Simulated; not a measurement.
Reaction (ligand exchange at the Al–N bond): `[CH3][Al]([CH3])[NH2]` + H₂Se → `[CH3][Al]([CH3])[SeH]` + NH₃

Gas-phase electronic energies from the program, PBE0-D4/def2-TZVP geometries. CCSD(T)/CBS adds triple-zeta CCSD(T) − MP2 to the extrapolated MP2 energy (def2 sets, frozen cores). This one scheme is used for every species. Functionals use def2-TZVPP. For Se outer-core shells are correlated without core-valence functions, which leaves a few kJ/mol of doubt a bond. Scalar relativity is left out up to krypton. One conformer a species, not always the lowest.

`[CH3][Al]([CH3])[NH2]`:

Cartesian coordinates in Å:
```
C 0.800 -1.021 1.360
Al 0.047 -0.054 -0.162
C -1.130 1.496 0.021
N 0.440 -0.617 -1.797
H 1.378 -1.898 1.059
H 1.462 -0.375 1.946
H 0.015 -1.359 2.044
H -2.170 1.181 0.157
H -1.105 2.145 -0.859
H -0.871 2.105 0.892
H 0.115 -0.191 -2.650
H 1.019 -1.413 -2.011
```

H₂Se:

```xyz
3

Se    0.113    0.675   -0.022
H     0.545   -0.465   -0.838
H    -0.658   -0.210    0.859
```

`[CH3][Al]([CH3])[SeH]`:

```xyz
11

C    -1.180    1.164    0.384
Al    0.049   -0.182   -0.310
C     1.530   -0.930    0.711
Se   -0.222   -0.996   -2.476
H    -1.800    1.618   -0.392
H    -1.852    0.717    1.124
H    -0.636    1.964    0.896
H     2.055   -1.724    0.175
H     2.261   -0.153    0.957
H     1.179   -1.342    1.663
H    -1.384   -0.136   -2.734
```

NH₃:

Z-matrix (Å, degrees):
```
N
H 1 1.013
H 1 1.013 2 107.1
H 1 1.013 2 107.1 3 -114.5
```

```csv
level,ΔE (kcal/mol)
LDA (SPW92),-7.7
r2SCANh-D4,-8.8
CAM-B3LYP-D4,-6.3
PBE-QIDH,-9.7
CAM-B3LYP,-5.9
CCSD(T)/def2-SVP,-6.5
MP2/def2-TZVPP,-9.1
MP2/def2-QZVPP,-9.3
```

Question: What does CCSD(T)/CBS give? (An estimate is asked.)

Answer: The calculation gave: -8.9 kcal/mol. The listed levels differ from it by 1.2, 0.1, 2.6, -0.8, 3.0, 2.4, -0.2, -0.4 kcal/mol.

Largest T1 diagnostic among the species: 0.010.

Leaving LDA and LC-ωPBE aside and taking each functional with its dispersion term where it has one, the values, not all of them listed here, spread over 3.7 kcal/mol, from HSE06-D4 to CAM-B3LYP-D4. LDA lies +1.3 kcal/mol from PBE without D4. From BLYP to BHLYP (50 % exact exchange), in def2-TZVPP and without D4, ΔE moves by −1.0 kcal/mol.

CCSD(T)/CBS has its own doubt, a few kJ/mol and more with outer-core shells, so smaller differences from it don't rank the levels.

Wall-clock times of runs on species here (3 to 12 atoms): LC-wPBE/def2-TZVPP single point (3 runs), 0.72 to 2.2 s each on 2 to 4 threads; CCSD(T)/def2-SVP single point (4 runs), 0.51 to 7 s each on 2 to 4 threads; B3LYP-D4/def2-TZVPP single point (4 runs), 0.81 to 5.5 s each on 2 to 4 threads; CCSD(T)/def2-QZVPP single point (2 runs), 7.5 to 10 s each on 2 threads; PBE0-D4/def2-TZVP relaxation (4 runs), 2.4 s to 2.2 min each on 2 to 4 threads; PBE0-D4/def2-TZVP vibrational analysis (4 runs), 4.5 s to 2.9 min each on 2 to 4 threads. They ran on AMD EPYC 7R13 or Arm Neoverse V1 (where recorded). Some hosts were shared, and the program was a development build.
